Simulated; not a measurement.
Species: SiCl$_{2}$, net charge 0, triplet state. SMILES: Cl[Si]Cl
Geometry: optimised at B3LYP-D3(BJ)/def2-TZVP.

Wanted: vertical electron affinity (to the doublet state of charge -1; a negative value means that the extra electron is unbound and the number depends on the basis; each state is the SCF solution reached for its spin), in eV. Correlated levels leave the core frozen; radicals and triplets are spin-unrestricted; no spin-orbit term is included. Non-relativistic. Anions need diffuse functions: plain sets have none, and the def2-D sets add few, on some elements no p functions. Basis-set limits of correlation are two-point, X^-3; Hartree-Fock from the larger set. [CCSD(T)-MP2]/basis is that difference in the basis named.

```
level                                                                      program  vertical electron affinity (eV)  minus last row
-------------------------------------------------------------------------  -------  -------------------------------  --------------
HF/aug-cc-pV(D+d)Z                                                         unnamed                             1.80           -1.18
HF/aug-cc-pV(T+d)Z                                                         unnamed                             1.75           -1.23
SVWN5/def2-TZVPD                                                           unnamed                             3.04            0.06
PBE/def2-TZVPD                                                             unnamed                             2.80           -0.18
B3LYP/def2-TZVPD                                                           unnamed                             2.95           -0.03
CAM-B3LYP/def2-TZVPD                                                       unnamed                             2.97           -0.01
B2PLYP/def2-TZVPD                                                          unnamed                             2.83           -0.15
MP2/aug-cc-pV(T+d)Z                                                        unnamed                             2.74           -0.24
RI-MP2/aug-cc-pV(T+d)Z                                                     unnamed                             2.74           -0.24
RI-MP2/aug-cc-pV(Q+d)Z                                                     unnamed                             2.80           -0.18
RI-MP2/CBS(aug-cc-pV(T+d)Z,aug-cc-pV(Q+d)Z)                                unnamed                             2.85           -0.13
SCS-MP2/aug-cc-pV(D+d)Z                                                    unnamed                             2.63           -0.35
SCS-MP2/aug-cc-pV(T+d)Z                                                    unnamed                             2.78           -0.20
CCSD/aug-cc-pV(D+d)Z                                                       unnamed                             2.69           -0.29
RI-MP2/CBS(aug-cc-pV(T+d)Z,aug-cc-pV(Q+d)Z)+[CCSD(T)-MP2]/aug-cc-pV(T+d)Z  unnamed                             2.98            0.00
```
